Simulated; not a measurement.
Task: Coulomb parameter of the 4f shell of the neodymium ion Nd2+ in the model configuration [Xe] 4f2 6p2, as a second difference U = [E(n + 0.25) + E(n - 0.25) - 2 E(n)] / (0.25)^2 with all orbitals relaxed. "Bare": the charge of the atom changes with n. "Screened": the 6p shell takes up the change at fixed total charge, which measures U(4f,4f) + U(6p,6p) - 2 U(4f,6p). All-electron calculation, scalar-relativistic Kohn-Sham, SCAN, spin-unpolarised, spherical densities, finite nucleus; meta-GGA in the generalised Kohn-Sham scheme; Fermi nuclear charge, rms radius 4.9123 fm. Program: a radial shooting solver on a logarithmic mesh with Libxc functionals. Estimate both.

Result: U(bare) = 17.721 eV, U(screened by 6p) = 9.497 eV, against the Slater integral F0(4f,4f) = 27.633 eV with frozen orbitals.

Cost: 5 timed runs behind this took 0.15 to 0.16 s of wall time each (median 0.15 s), on one thread (processor not recorded).
